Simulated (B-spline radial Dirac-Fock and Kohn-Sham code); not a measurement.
**Two-hole binding energies of Pa⁸¹⁺**

System: protactinium as Pa⁸¹⁺ in the configuration 1s2 2s2 2p6.

Model: Dirac-Fock ΔSCF + Breit + QED. Program: a B-spline atomic structure program. U is the two-hole binding energy less the two single-hole energies, the effective repulsion of the holes after relaxation. Each two-hole energy is an average over J within one jj subconfiguration.

| holes | E(a) (eV) | E(b) (eV) | E(ab) (eV) | U (eV) |
| --- | --- | --- | --- | --- |
| 1s⁻² | 121100.9 | 121100.9 | 244341.3 | 2139.5 |
| 1s⁻¹ 2p1/2⁻¹ | 121100.9 | 28364.4 | 150221.9 | 756.7 |
| 1s⁻¹ 2p3/2⁻¹ | 121100.9 | 24657.2 | 146342.2 | 584.1 |
| 2s⁻² | 29036.9 | 29036.9 | 58511.9 | 438.1 |
| 2s⁻¹ 2p1/2⁻¹ | 29036.9 | 28364.4 | 57832.7 | 431.4 |
| 2p1/2⁻² | 28364.4 | 28364.4 | 57279.8 | 551.0 |
| 2s⁻¹ 2p3/2⁻¹ | 29036.9 | 24657.2 | ? | ? |
| 2p1/2⁻¹ 2p3/2⁻¹ | 28364.4 | 24657.2 | 53481.9 | 460.3 |
| 2p3/2⁻² | 24657.2 | 24657.2 | 49748.1 | 433.6 |

Question: Give the missing two-hole energy and U.

Answer: E(ab) = 54087.2 eV and U = 393.1 eV.

Values without a named source are computed, but for edge energies of neutral atoms, which are taken from tables.
